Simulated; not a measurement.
Results of a calculation; reference values are marked as such.
Species: Ra54+. Configuration: [Ar] 3d10 4s2 4p3 7p1 (not the ground configuration).

Code: a radial shooting solver on a logarithmic mesh with Libxc functionals. Model: Dirac Kohn-Sham, PBE, spin-unpolarised, spherical densities, finite nucleus; open shells fill j = l - 1/2 first; Fermi nuclear charge, rms radius 5.7211 fm.

Energy parts (eV):
part                       energy
total                  -617808.04
kinetic                 751237.95
electron-nucleus      -1470675.87
Hartree                 110318.79
exchange-correlation     -8688.91

Orbitals (lengths in bohr, moments of r in powers of bohr; <r^-3> diverges for s and p1/2; r(90%) holds 90 % of the orbital's charge):
| orbital | occ. | eigenvalue (eV) | <r> | r(90%) | <r^-3> | <r^2> | small-component weight |
|---|---|---|---|---|---|---|---|
| 1s1/2 | 2 | -106984.8 | 0.01457 | 0.0269 | - | 0.0002965 | 1.15e-01 |
| 2s1/2 | 2 | -22129.30 | 0.06037 | 0.0952 | - | 0.004385 | 2.69e-02 |
| 2p1/2 | 2 | -21445.81 | 0.04913 | 0.0827 | - | 0.003045 | 2.70e-02 |
| 2p3/2 | 4 | -18361.44 | 0.05877 | 0.0955 | 30190 | 0.004206 | 2.33e-02 |
| 3s1/2 | 2 | -7641.360 | 0.1548 | 0.228 | - | 0.02751 | 9.47e-03 |
| 3p1/2 | 2 | -7337.661 | 0.1454 | 0.219 | - | 0.02472 | 9.41e-03 |
| 3p3/2 | 4 | -6607.984 | 0.1618 | 0.241 | 7680 | 0.03035 | 8.36e-03 |
| 3d3/2 | 4 | -6130.087 | 0.1395 | 0.216 | 1363 | 0.02271 | 8.20e-03 |
| 3d5/2 | 6 | -5976.443 | 0.1444 | 0.222 | 1077 | 0.02419 | 7.93e-03 |
| 4s1/2 | 2 | -3689.990 | 0.3080 | 0.436 | - | 0.1070 | 4.28e-03 |
| 4p1/2 | 2 | -3556.121 | 0.3027 | 0.434 | - | 0.1041 | 4.21e-03 |
| 4p3/2 | 1 | -3307.463 | 0.3260 | 0.465 | 2713 | 0.1205 | 3.87e-03 |
| 7p1/2 | 1 | -989.0646 | 1.110 | 1.51 | - | 1.377 | 1.07e-03 |
| 7p3/2 | 0 | -952.0165 | 1.151 | 1.57 | 419.4 | 1.483 | 1.03e-03 |

The highest occupied level is 7p1/2 at -989.06 eV. Summed over all electrons, <r^2> = 2.414 bohr^2, which gives a Langevin (diamagnetic) susceptibility term of -1.91 x 10^-6 cm^3/mol. The electron density at the nucleus is 4.443e+06 e/bohr^3.

The run behind this needed 0.1 s (wall time) on one thread (processor not recorded).
